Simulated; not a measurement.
Species: the silicon ion Si5+. Configuration: 1s1.5 2s2 2p5.5 (fractional occupations, a model configuration).

All-electron calculation, Dirac Kohn-Sham, LDA (Slater exchange, VWN5 correlation), spin-unpolarised, spherical densities, finite nucleus; open shells fill j = l - 1/2 first; Fermi nuclear charge, rms radius 3.1224 fm. Program: a radial shooting solver on a logarithmic mesh with Libxc functionals.

Energy parts (hartree):
total: -247.22696
kinetic: 247.75900
electron-nucleus: -568.05553
Hartree: 88.80704
exchange-correlation: -15.73746

Orbitals (lengths in bohr, moments of r in powers of bohr; <r^-3> diverges for s and p1/2):
| orbital | occ. | eigenvalue (hartree) | <r^-3> |
|---|---|---|---|
| 1s1/2 | 1.5 | -71.34351 | - |
| 2s1/2 | 2 | -8.62456 | - |
| 2p1/2 | 2 | -7.14906 | - |
| 2p3/2 | 3.5 | -7.11987 | 57.35 |

The highest occupied level is 2p3/2 at -193.74 eV. The electron density at the nucleus is 1483 e/bohr^3.

Cost: the calculation behind this took 0.05 s of wall time on one thread (processor not recorded).
